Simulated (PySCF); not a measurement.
Screening by computed properties: pick the candidate that meets the target.

All species are isolated and taken at one optimised geometry, non-relativistic unless stated. Electronic properties by PySCF.

Dipoles, sizes and rotational constants follow the conformer. The torsions of the flexible species, by atom-mapped SMILES:
- `[CH2:1]=[C:2]1[CH2:3][C@H:4]([CH2:5][C:6]#[N:7])[C:8]1=[CH2:9]`: C3–C4–C5–C6 -172°
- `[cH:1]1[cH:2][cH:3][c:4]([CH:5]2[CH2:6][CH2:7]2)[cH:8][cH:9]1`: C3–C4–C5–C6 -145°
- `[CH3:1]/[CH:2]=[CH:3]\[CH2:4][CH3:5]`: C2–C3–C4–C5 -116°

The conformers of `CC(C)O[C@H]1CC(=O)CO1` and `ClB(Cl)[C@@H]1CBCCC1` aren't listed.

Question: Wanted: HOMO–LUMO gap above 9.7 eV (CAM-B3LYP/def2-SVPD) and static isotropic polarisability below 80 au (CAM-B3LYP/def2-SVPD), at PBE0-D3(BJ)/def2-SVP geometries. Which candidate meets both?
A. `C#C/C(C)=C1/CCC1=C`
B. `C1=CC=C(C2CC2)C=C1`
C. `ClB(Cl)[C@@H]1CBCCC1`
D. `C/C=C\CC`
E. `BC1CC1`
F. `C=C1C[C@H](CC#N)C1=C`
G. `C1(=O)C[C@H](OC(C)C)OC1`

Answer: E. Computed values:
```
                species  HOMO–LUMO gap  static isotropic polarisability
     C#C/C(C)=C1/CCC1=C        6.94 eV                         111.5 au
   C=C1C[C@H](CC#N)C1=C        7.77 eV                          98.0 au
     C1=CC=C(C2CC2)C=C1        8.69 eV                         101.8 au
C1(=O)C[C@H](OC(C)C)OC1        9.14 eV                          91.9 au
   ClB(Cl)[C@@H]1CBCCC1        9.25 eV                         107.1 au
               C/C=C\CC        9.64 eV                          64.5 au
                 BC1CC1        9.77 eV                          50.0 au
```

Question: Wanted: HOMO energy between -9 eV and -8.3 eV (CAM-B3LYP/def2-SVPD) and vertical ionisation energy below 10.5 eV (ΔSCF CAM-B3LYP/def2-SVPD), at PBE0-D3(BJ)/def2-SVP geometries. Which candidate meets both?
A. `CC(C)O[C@H]1CC(=O)CO1`
B. `C#C/C(C)=C1/CCC1=C`
C. `BC1CC1`
D. `C1=CC=C(C2CC2)C=C1`
E. `ClB(Cl)[C@@H]1CBCCC1`

Answer: A. Computed values:
```
              species  HOMO energy  vertical ionisation energy
               BC1CC1     -9.83 eV                    10.77 eV
 ClB(Cl)[C@@H]1CBCCC1     -9.55 eV                    10.22 eV
CC(C)O[C@H]1CC(=O)CO1     -8.80 eV                     9.64 eV
   C1=CC=C(C2CC2)C=C1     -7.86 eV                     8.48 eV
   C#C/C(C)=C1/CCC1=C     -7.35 eV                     7.93 eV
```

Question: Wanted: electronic spatial extent ⟨r²⟩ about the centre of nuclear charge between 1000 bohr² and 1290 bohr² (CAM-B3LYP/def2-SVPD) and dipole moment below 3 D (CAM-B3LYP/def2-SVPD), at PBE0-D3(BJ)/def2-SVP geometries. Which candidate meets both?
A. `BC1CC1`
B. `C#C/C(C)=C1/CCC1=C`
C. `C1=CC=C(C2CC2)C=C1`
D. `N#CC[C@H]1CC(C1=C)=C`
E. `C/C=C\CC`

Answer: C. Computed values:
| species | electronic spatial extent ⟨r²⟩ about the centre of nuclear charge | dipole moment |
| --- | --- | --- |
| BC1CC1 | 281 bohr² | 1.21 D |
| C/C=C\CC | 587 bohr² | 0.28 D |
| C1=CC=C(C2CC2)C=C1 | 1275 bohr² | 0.55 D |
| C#C/C(C)=C1/CCC1=C | 1305 bohr² | 0.92 D |
| N#CC[C@H]1CC(C1=C)=C | 1337 bohr² | 4.05 D |

Cost: 7 timed runs behind this (TDDFT CAM-B3LYP/def2-SVPD; inputs of 11 to 22 atoms) took 30 s to 7.7 min of wall time each (median 2.7 min), on one thread of AMD EPYC 9R45 or Intel Xeon 6975P-C (where recorded). Some hosts were shared with other jobs, which can slow a run.
